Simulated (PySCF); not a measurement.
Stepwise substitution at one centre (Ge F-OCH3). Isolated molecules, 0 K electronic values unless said otherwise. One relaxed conformer stands for each flexible species; it need not be the lowest. Strings in code marks are SMILES. All members: neutral, multiplicity 1. Level: B3LYP-D3(BJ)/def2-TZVP // B3LYP-D3(BJ)/def2-SVP (PySCF), beside PBE-D3(BJ)/def2-TZVP // B3LYP-D3(BJ)/def2-SVP (PySCF) at the same geometries. B3LYP has the VWN-RPA correlation part, as in Gaussian.  Orbital energies are measured against the vacuum level.

```csv
species,"LUMO, PBE (eV)","LUMO, B3LYP-D3(BJ) (eV)"
`[F][Ge]([F])([F])[F]`,-3.11,-2.40
`C[O][Ge]([F])([F])[F]`,-2.37,-1.63
"`C[O][Ge]([F])([F])[O]C` (C–O–Ge–F torsion 170°, F–Ge–O–C torsion 67°)",-1.77,-1.02
`C[O][Ge]([F])([O]C)[O]C`,-1.27,withheld
`C[O][Ge]([O]C)([O]C)[O]C`,-0.92,-0.15
```

Task: Fit y = a + b·x, y being the LUMO at the first level, to the 4 complete rows by least squares, with x = the PBE value in eV. Give a, b and the rms residual, and predict the withheld value.

Result: Means of the 4 rows: x̄ = -2.0425, ȳ = -1.3 eV. Σ(x − x̄)² = 2.5811 and Σ(x − x̄)(y − ȳ) = 2.6495, so b = 1.027 and a = ȳ − b·x̄ = 0.798 eV. The rms residual is 0.004 eV. At x = -1.27 the line gives -0.51 eV. The run for `C[O][Ge]([F])([O]C)[O]C` gave -0.50 eV, so the line is off by 0.01 eV, more than twice the rms residual.

Codes: PySCF.
